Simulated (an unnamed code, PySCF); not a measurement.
Potential energy curve for OBe, triplet (an excited spin state: the ground state is a singlet).

UKS-LDA (SVWN5)/6-31G* = unrestricted LDA (SVWN5)/6-31G*, spherical d run with PySCF; UHF/3-21G = unrestricted Hartree-Fock/3-21G (PySCF); UMP2/3-21G = unrestricted MP2 (frozen core)/3-21G (PySCF 2.14.0); FCI = full CI/cc-pVDZ, frozen core run with the unnamed code.

Energies relative to the lowest point of each curve between 1.25 and 1.84 Å, where full CI is lowest, in kcal/mol; the last columns give the difference from FCI:

```csv
R / Å,UKS-LDA (SVWN5)/6-31G*,UHF/3-21G,UMP2/3-21G,FCI,UKS-LDA (SVWN5)/6-31G* − FCI,UHF/3-21G − FCI,UMP2/3-21G − FCI
1.16,54.4,73.9,76.3,64.8,-10.4,9.1,11.5
1.25,22.3,32.7,34.4,28.9,-6.7,3.8,5.4
1.34,6.3,10.7,11.7,9.9,-3.6,0.8,1.8
1.41,1.1,2.6,3.1,2.7,-1.6,0.0,0.5
1.48,0.0,0.0,0.0,0.0,0.0,0.0,0.0
1.54,1.4,0.8,0.4,0.3,1.1,0.5,0.1
1.60,4.3,3.6,2.8,2.3,2.0,1.3,0.6
1.62,5.5,4.9,4.0,3.3,2.3,1.6,0.7
1.68,9.7,9.5,8.2,6.8,2.9,2.6,1.4
1.76,16.2,16.7,15.2,12.7,3.5,4.0,2.4
1.84,23.3,24.7,23.0,19.4,3.9,5.3,3.6
1.93,31.5,33.6,32.7,27.3,4.2,6.3,5.4
2.03,40.4,42.0,44.8,35.9,4.4,6.1,8.9
2.20,54.3,50.2,61.0,49.0,5.3,1.2,12.0
2.37,66.0,53.3,68.1,58.5,7.6,-5.2,9.6
2.57,76.8,54.5,71.2,64.5,12.3,-10.0,6.7
2.86,87.5,54.9,72.3,67.2,20.3,-12.3,5.1
3.17,94.3,54.6,71.8,67.6,26.7,-13.0,4.3
```

UKS-LDA (SVWN5)/6-31G* is furthest from FCI at 3.17 (26.7 kcal/mol, above); its mean absolute difference over the points is 6.6 kcal/mol.

UHF/3-21G is furthest from FCI at 3.17 (-13.0 kcal/mol, below); its mean absolute difference over the points is 4.6 kcal/mol.

UMP2/3-21G is furthest from FCI at 2.20 (12.0 kcal/mol, above); its mean absolute difference over the points is 4.4 kcal/mol.

The scan ran from 1.16 to 5.49 Å; beyond the distances shown full CI changes its symmetry label. The unrestricted determinant behind UHF/3-21G, UMP2/3-21G is spin-contaminated at 2.03 to 3.17 Å (<S²> up to 2.3, against 2.00 for a pure triplet).
